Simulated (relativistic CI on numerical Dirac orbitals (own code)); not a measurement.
Radial Dirac CI calculation of Db I.

Command:

```sh
python run_levels.py task.json out
```

Input:

```
atom Db  Z=105  charge=0  electrons=105
nucleus A=268  rms_radius_fm=5.9599
hamiltonian dirac-coulomb  breit=on  qed=on  c_scale=0.8
orbitals kli  potential=per-configuration
slater_scale 1
correlation none
mixing on
grid step=0.0125 r_max=323.6
scf mixing=0.4 start=green max_iterations=150 tolerance=2e-08 node_fill=0.05
configurations
  [Rn] 5f14 6d3 7s2
  [Rn] 5f14 6d2 7s2 7p
  [Rn] 5f14 6d 7s2 7p2
end
```

Output:

```
SCF 1: [Rn] 5f14 6d3 7s2
 iter      energy (Ha)   residual   last orbital (Ha)
    1    -45086.136026   4.86e+00     -0.95213
    2    -45161.605463   2.29e+00     -0.45498
    3    -45171.865517   1.20e+00     -0.52079
    4    -45175.232260   1.93e-01     -0.49506
    5    -45175.413311   3.78e-02     -0.50205
    6    -45175.427860   2.04e-02     -0.49967
    7    -45175.435181   1.52e-02     -0.50507
    8    -45175.433510   6.63e-04     -0.50253
    9    -45175.433541   1.20e-04     -0.50230
   10    -45175.433508   4.97e-06     -0.50233
   11    -45175.433509   1.10e-06     -0.50233
   12    -45175.433509   3.79e-08     -0.50233
   13    -45175.433509   2.03e-08     -0.50233
   14    -45175.433509   1.70e-09     -0.50233
SCF 2: [Rn] 5f14 6d2 7s2 7p
 iter      energy (Ha)   residual   last orbital (Ha)
    1    -45087.458371   4.85e+00     -0.17641
    2    -45161.711555   2.30e+00     -0.10910
    3    -45171.969791   1.18e+00     -0.13914
    4    -45175.233599   2.35e-01     -0.13023
    5    -45175.441756   3.86e-02     -0.12524
    6    -45175.460055   1.01e-02     -0.12338
    7    -45175.465946   1.36e-02     -0.12334
    8    -45175.463116   4.42e-03     -0.12282
    9    -45175.464539   1.12e-03     -0.12267
   10    -45175.464356   6.39e-06     -0.12263
   11    -45175.464359   2.94e-06     -0.12262
   12    -45175.464357   7.28e-08     -0.12262
   13    -45175.464357   3.92e-08     -0.12262
   14    -45175.464357   5.88e-09     -0.12262
SCF 3: [Rn] 5f14 6d 7s2 7p2
 iter      energy (Ha)   residual   last orbital (Ha)
    1    -45088.654768   4.84e+00     -0.17641
    2    -45161.771630   2.31e+00     -0.11603
    3    -45172.200021   1.13e+00     -0.13347
    4    -45175.327723   1.52e-01     -0.14077
    5    -45175.443966   2.10e-02     -0.13863
    6    -45175.455887   4.36e-03     -0.13947
    7    -45175.456946   1.03e-03     -0.13941
    8    -45175.457707   7.62e-04     -0.13924
    9    -45175.457561   3.72e-05     -0.13924
   10    -45175.457561   5.41e-06     -0.13926
   11    -45175.457560   1.85e-06     -0.13926
   12    -45175.457560   3.70e-08     -0.13926
   13    -45175.457560   1.98e-08     -0.13926
orbital energies (Ha): 5f5/2 -0.7450  5f7/2 -0.5809  6s -4.9004  6p1/2 -3.6074  6p3/2 -1.2493  7s -0.5023  6d3/2 -0.2031  6d5/2 -0.1498
configuration averages (Ha): Dirac-Coulomb, Breit, QED
  6d3                         -45175.433509  123.496099  117.149698
  6d2 7p                      -45175.464357  123.497331  117.150601
  6d 7p2                      -45175.457560  123.498745  117.151661
levels: no., configuration, term, J, E (cm-1), weight
   1 6d 7p2                 4F   3/2              0.0  0.37
   2 6d 7p2                 2D   5/2           9600.5  0.27
   3 6d2 7p                 4G*  5/2           9772.5  0.66
   4 6d2 7p                 4G*  7/2          18487.9  0.66
   5 6d2 7p                 2D*  5/2          20244.5  0.29
   6 6d2 7p                 4D*  3/2          22041.8  0.36
   7 6d2 7p                 4P*  1/2          23927.5  0.47
   8 6d 7p2                 2F   5/2          24290.7  0.46
   9 6d 7p2                 4F   3/2          25025.4  0.35
  10 6d2 7p                 2G*  9/2          25717.0  0.32
  11 6d 7p2                 4D   1/2          26354.3  0.79
  12 6d 7p2                 2G   7/2          26821.1  0.49
  13 6d2 7p                 4D*  1/2          28798.1  0.58
  14 6d2 7p                 4D*  7/2          31679.8  0.51
lowest total energy -44935.055335 Ha
end: converged
```

Against the reference input this run has: speed of light × 0.8. The reference run ends at -39591.953450 Ha with Breit and QED terms. With a changed speed of light or nuclear radius the levels are not those of the real ion, and the QED model is not rescaled.

With so few configurations and no correlation, terms lie too far apart (by 10 to 50 % or more near neutrality), their order can be wrong, and levels of other configurations are missing. Terms and fine structure of an open d or f shell near neutrality can be off by tens of per cent either way.

Run time about 0.94 s of CPU on one thread of Neoverse-N1 (shared host).
